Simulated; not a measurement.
Initial-state core-level shifts of neutral mendelevium when its valence configuration changes from [Rn] 5f13 7s2. Method: Dirac Kohn-Sham, LDA (Slater exchange, Perdew-Wang correlation), spin-unpolarised, spherical densities, point nucleus; open shells fill j = l - 1/2 first; computed with a radial shooting solver on a logarithmic mesh with Libxc functionals. Shifts are changes of the shell-averaged eigenvalues in eV (positive: less bound).

valence                1s       4s       4f       5p
5f12 6d1 7s2       -5.172   -5.738   -5.762   -5.596
5f12 7s2 7p1       -7.427   -8.024   -8.046   -7.905
5f11 6d2 7s2      -10.362  -11.593  -11.642  -11.206
5f13 6d2           +0.023   +0.100   +0.101   +0.136
5f13 6d0.5 7s1.5   +0.081   +0.100   +0.100   +0.110
5f12 6d2 7s1       -4.539   -5.064   -5.087   -4.902
5f13 7s1 7p1       -1.374   -1.353   -1.352   -1.359
5f12.5 6d0.5 7s2   -2.609   -2.878   -2.889   -2.820

Run times: 9 timed runs behind this needed 0.21 to 0.27 s of wall time each (median 0.24 s), on one thread (processor not recorded).
